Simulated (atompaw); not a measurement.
Building the PAW (atompaw) potential for In (Z = 49) (PBE, scalar-relativistic).

atompaw 4.2.0.5 was run on this input:

```
In 49
GGA-PBE scalarrelativistic loggrid 1500 logderivrange -3 5 201
5 5 4 0 0 0
5 1 1
0 0 0
c
c
c
c
v
c
c
c
v
c
c
2
3.00 2.65 2.40 1.60
y
2.5
n
y
0.15
n
y
0.3
n
custom rrkj vanderbiltortho besselshape
3 -0.5 vpsmatchnc
3.00
3.00
3.00
3.00
3.00
PWSCFOUT
UPFDX 0.0125d0 UPFXMIN -7.d0 UPFZMESH 49.d0
END
```

Command:

```bash
atompaw < In.input > In.log
```

The program printed (summary file):

```
Completed calculations for In (AE)

 Exchange-correlation type: GGA, Perdew-Burke-Ernzerhof

 Radial integration grid is logarithmic
 r0 =   1.7725997E-04 h =   8.6857385E-03   n =      1500 rmax =   8.0000000E+01

 Scalar relativistic calculation

 AEatom converged in  29 iterations
   nz     =  49.00
   delta  =       9.695007957206E-16

 All Electron Orbital energies:
  n  l      occupancy      energy
  1  0      2.0000000E+00 -2.0399100E+03
  2  0      2.0000000E+00 -3.0543362E+02
  3  0      2.0000000E+00 -5.7958662E+01
  4  0      2.0000000E+00 -8.7948217E+00
  5  0      2.0000000E+00 -6.0352993E-01
  2  1      6.0000000E+00 -2.7413736E+02
  3  1      6.0000000E+00 -4.7710524E+01
  4  1      6.0000000E+00 -5.7424632E+00
  5  1      1.0000000E+00 -1.8512190E-01
  3  2      1.0000000E+01 -3.1803706E+01
  4  2      1.0000000E+01 -1.3687844E+00

 Total energy
   Total                    :   -11763.27201506159508

 ---
 Completed calculations for In (SC)

 Exchange-correlation type: GGA, Perdew-Burke-Ernzerhof

 Radial integration grid is logarithmic
 r0 =   1.7725997E-04 h =   8.6857385E-03   n =      1500 rmax =   8.0000000E+01

 Scalar relativistic calculation

 SCatom converged in   5 iterations
   nz     =  49.00
   delta  =       6.459069064829E-17

 Valence Electron Orbital energies:
  n  l      occupancy      energy
   5  0      2.0000000E+00 -6.0352993E-01
   5  1      1.0000000E+00 -1.8512190E-01

 Total energy
   Total                    :   -11763.27201506546771
   Valence                  :     -320.95282390566018

 PAW parameters:
       lmax =            2
         rc =    3.0004450390628121
        irc =         1122
   rc_shape =    2.6568803829201681
    rc_vloc =    2.4147670767205942
    rc_core =    1.6053408728801466
   Vloc: VPS match (norm-conservation) with l= 3;e=  -5.0000E-01
   Projector type: RRKJ pseudization + Vanderbilt ortho.
   Bessel compensation charge shape zeroed at   2.6569E+00

 Number of basis functions     5
 No.   n  nodes  l      Energy         Cp coeff         Occ
  1    5    4    0   -0.6035299E+00  0.2051374E+01  0.2000000E+01
  2  999    5    0    0.2500000E+01  0.1515360E+01  0.0000000E+00
  3    5    3    1   -0.1851219E+00  0.1249298E+04  0.1000000E+01
  4  999    4    1    0.1500000E+00  0.1826415E+03  0.0000000E+00
  5  999    2    2    0.3000000E+00  0.3400881E+01  0.0000000E+00

 Eigenvalues of overlap operator (in the basis of projectors):
    1        3.67347643E-01
    2        4.06678291E-01
    3        6.46394466E+00
    4        1.09349412E+01
    5        3.36397423E+02

 Orbital leakage outside PAW augmentation regions
   orb  is_core?  %out_of_sphere
   1 0    T           0.00
   2 0    T          -0.00
   3 0    T           0.00
   4 0    T           0.00
   5 0    F          29.45
   2 1    T           0.00
   3 1    T          -0.00
   4 1    T           0.01
   5 1    F          63.07
   3 2    T           0.00
   4 2    T           0.72

 Summary of PAW energies
   Total valence energy     :   -320.95282668796625
   Smooth energy            :    -19.53222120578389
   One center               :   -301.42060548218234
   Smooth kinetic           :      1.55480547296936
   Vloc energy              :     -5.13519539057520
   Smooth exch-corr         :    -17.77079214085217
   One-center xc            :   -301.22015636457235
```

Note: ghost states, extra bound levels that the all-electron valence spectrum of the same l lacks: s at -177.6 eV, p at -25.0 eV. A true bound ghost makes a file unfit for plane-wave use.

The run took about 4.5 s on one core of a shared server CPU.
